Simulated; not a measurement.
The numbers below are computed, except where a source is named.
Q: Species: At. Configuration: [Hg] 6p5. Level of theory: scalar-relativistic Kohn-Sham, exchange-only B88, spin-polarised, spherical densities, point nucleus; open shells are filled with parallel spins first (spin-orbit coupling, left out, can overturn this in heavy ions) (a radial shooting solver on a logarithmic mesh with Libxc functionals). Some entries of the table are withheld. Estimate them.

orbital  occ.  eigenvalue (eV)  <r^2> (bohr^2)
1s up       1        -95952.44       0.0003247
1s down     1        -95952.42       0.0003247
2s up       1        -17394.13        0.004905
2s down     1        -17394.12        0.004905
2p up       3        -14788.37        0.004236
2p down     3        -14788.36        0.004236
3s up       1        -4242.822         0.03148
3s down     1        -4242.812         0.03148
3p up       3        -3503.896         0.03294
3p down     3        -3503.884         0.03294
3d up       5        -2786.100         0.02731
3d down     5        -2786.090         0.02731
4s up       1        -998.1285          0.1488
4s down     1        -998.1111          0.1488
4p up       3        -756.2434          0.1714
4p down     3        -756.2247          0.1714
4d up       5        -487.3878          0.1904
4d down     5        -487.3669          0.1904
4f up       7        -193.2381          0.2072
4f down     7        -193.2147          0.2072
5s up       1        -185.4024          0.6953
5s down     1        -185.3518          0.6953
5p up       3        -115.6598          0.9018
5p down     3        -115.6078          0.9011
5d up       5              (1)           1.456
5d down     5              (2)           1.447
6s up       1         -18.7275           4.328
6s down     1         -18.1090           4.301
6p up       3          -6.1204           8.145
6p down     2          -5.4239           8.378

A: 
(1) 5d up eigenvalue (eV): -38.5300
(2) 5d down eigenvalue (eV): -38.4028

The calculation behind this took 0.42 s on one thread (processor not recorded).
